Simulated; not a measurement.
Valence configurations of Rn+. All-electron calculation, Dirac Kohn-Sham, PBE, spin-unpolarised, spherical densities, finite nucleus; open shells are shared between the two j in proportion to 2j + 1; Fermi nuclear charge, rms radius 5.6915 fm. Program: a radial shooting solver on a logarithmic mesh with Libxc functionals. Energies are relative to [Hg] 6p5; eigenvalues in eV.

[Hg] 6p5: E (eV) 0.000; e(4f5/2) -229.05; e(4f7/2) -222.01; e(5d3/2) -57.976; e(5d5/2) -53.550; e(6p1/2) -18.837
[Xe] 4f14 5d9 6s2 6p6: E (eV) 40.921; e(4f5/2) -236.04; e(4f7/2) -229.00; e(5d3/2) -62.950; e(5d5/2) -58.369; e(6p1/2) -20.389
[Xe] 4f13 5d10 6s2 6p6: E (eV) 219.31; e(4f5/2) -251.63; e(4f7/2) -244.41; e(5d3/2) -65.373; e(5d5/2) -60.578; e(6p1/2) -20.565
[Xe] 4f14 5d10 6s1 6p6: E (eV) 14.503; e(4f5/2) -230.76; e(4f7/2) -223.72; e(5d3/2) -59.517; e(5d5/2) -55.069; e(6p1/2) -19.617
[Xe] 4f14 5d10 6s1.5 6p5.5: E (eV) 7.219; e(4f5/2) -229.91; e(4f7/2) -222.87; e(5d3/2) -58.753; e(5d5/2) -54.315; e(6p1/2) -19.231
[Xe] 4f13.5 5d10 6s2 6p5.5: E (eV) 107.02; e(4f5/2) -240.27; e(4f7/2) -233.14; e(5d3/2) -61.654; e(5d5/2) -57.043; e(6p1/2) -19.703

NIST lists [Hg] 6p5 as the ground configuration; this level of theory agrees among the configurations tried. The energies are those of spherical spin-averaged densities, not of single terms.

Cost: 6 timed runs behind this took 0.18 to 0.2 s of wall time each (median 0.19 s), on one thread (processor not recorded).
